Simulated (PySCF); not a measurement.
Bonds: Ru1-C2, Ru1-C3, Ru1-C4, Ru1-C5, Ru1-C6, Ru1-C12, Ru1-C14, Ru1-C16, C2-C3, C2-C6, C3-C4, C4-C5, C5-C6, C12-O13, C14-O15, C16-N17. C2 carries H7; C3 carries H8; C4 carries H9; C5 carries H10; C6 carries H11.

Geometry: PBE0-D3(BJ)/def2-SVP; GIAO shifts from PySCF 2.14, gas phase, scalar relativity only through the core potential, averaged over equivalent atoms.

At B3LYP/pcSseg-1 (def2-TZVP on Ru) (252 basis functions, 3.2 min wall time on 1 thread of an Intel Xeon, shared host):
```csv
atoms,δ (ppm)
C12/C14,221.6
C16,124.7
C2/C3/C4/C5/C6,92.8
H7/H8/H9/H10/H11,5.11
O13/O15,416.4
N17,381.8
```

δ = σ(ref) − σ, references computed at the same level: $^{13}$C (179.24 ppm) and $^{1}$H (31.38 ppm) vs TMS; $^{17}$O (334.04 ppm) against H2O; $^{15}$N (263.54 ppm) against NH3.

Estimate the result of repeating the calculation with PBE0/pcSseg-1 (def2-TZVP on Ru).

Answers


```json
{"atoms": "C12/C14", "δ at PBE0/pcSseg-1 (def2-TZVP on Ru)": "221.6", "change": "+0.0"}
{"atoms": "C16", "δ at PBE0/pcSseg-1 (def2-TZVP on Ru)": "126.8", "change": "+2.1"}
{"atoms": "C2/C3/C4/C5/C6", "δ at PBE0/pcSseg-1 (def2-TZVP on Ru)": "92.0", "change": "-0.8"}
{"atoms": "H7/H8/H9/H10/H11", "δ at PBE0/pcSseg-1 (def2-TZVP on Ru)": "5.18", "change": "+0.07"}
{"atoms": "O13/O15", "δ at PBE0/pcSseg-1 (def2-TZVP on Ru)": "415.3", "change": "-1.1"}
{"atoms": "N17", "δ at PBE0/pcSseg-1 (def2-TZVP on Ru)": "380.7", "change": "-1.1"}
```

δ = σ(ref) − σ, references computed at the same level: $^{13}$C (σ = 184.41 ppm), $^{1}$H (σ = 31.27 ppm) vs TMS; $^{17}$O (σ = 334.56 ppm) vs H2O; $^{15}$N (σ = 265.67 ppm) against NH3.

The largest change is at C16 (carbon bonded to N, Ru). Cost: 252 basis functions, 4.3 min wall time on 1 thread of an Intel Xeon, shared host. The order of the carbon signals is the same at both levels.

Ru is described by an effective core potential, so it has no shielding of its own here; spin–orbit effects on the atoms bonded to it, which can be large, are absent, and the values of these neighbours are rough. The averaged C atoms aren't alike in the static structure (σ from 69 to 95 ppm); the average presumes fast exchange among these sites. Unscaled 17O shifts of doubly bonded oxygen tend to come out too high, by tens of ppm or more. Experimental scales use liquid or dissolved standards, which lie at an offset from isolated NH3 (liquid NH3: subtract about 20 ppm) and H2O (liquid H2O: subtract about 36 ppm). Unscaled 15N shifts of sp2 nitrogen come out 20 to 40 ppm too high even then.
